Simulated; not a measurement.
Values are calculated unless marked as measured or tabulated.
Species: the plutonium ion Pu63+. Configuration: [Ar] 3d10 4s2 4p1 (the NIST ground configuration).

Level of theory: scalar-relativistic Kohn-Sham, PBEsol, spin-polarised, spherical densities, finite nucleus; open shells are filled with parallel spins first (spin-orbit coupling, left out, can overturn this in heavy ions); Fermi nuclear charge, rms radius 5.8948 fm (a radial shooting solver on a logarithmic mesh with Libxc functionals).

Energy parts (hartree):
total: -26101.6507
kinetic: 31506.1187
electron-nucleus: -61364.5216
Hartree: 4085.4161
exchange-correlation: -328.6638

Orbitals (lengths in bohr, moments of r in powers of bohr):
orbital  occ.  eigenvalue (hartree)      <r^2>      <r>  <1/r>
1s up       1             -4633.736  0.0002465  0.01323  127.4
1s down     1             -4633.675  0.0002465  0.01323  127.4
2s up       1             -989.1697   0.003656  0.05540  30.11
2s down     1             -989.1350   0.003656  0.05540  30.11
2p up       3             -841.4760   0.003298  0.05186  24.88
2p down     3             -841.4262   0.003298  0.05186  24.88
3s up       1             -350.7899    0.02268   0.1408  11.29
3s down     1             -350.7347    0.02267   0.1408  11.29
3p up       3             -309.4559    0.02416   0.1444  9.835
3p down     3             -309.3925    0.02415   0.1444  9.836
3d up       5             -276.2803    0.01983   0.1307  9.102
3d down     5             -276.2230    0.01982   0.1307  9.103
4s up       1             -173.3845    0.08656   0.2773  5.558
4s down     1             -173.0621    0.08653   0.2772  5.562
4p up       1             -157.7765    0.09492   0.2894  5.008
4p down     0             -157.4495    0.09493   0.2894  5.009

The highest occupied level is 4p up at -4293.3 eV. For comparison, the ionisation energy in NIST's Atomic Spectra Database is 4585 eV (theoretical). In exact Kohn-Sham theory the highest level is minus the ionisation energy; the functional's error, spin-orbit coupling or QED terms that a run lacks, the filling of open shells and the uncertainty of a tabulated value can all part the two. Spin moment in Bohr magnetons: 1. The electron density at the nucleus is 8.029e+06 e/bohr^3 (large components only). The spin density at the nucleus is -116.63 e/bohr^3 (1s -62.79, 2s 17.45, 3s -3.52, 4s -67.76).

Cost: the run behind this took 0.16 s (wall time) on one thread (processor not recorded).
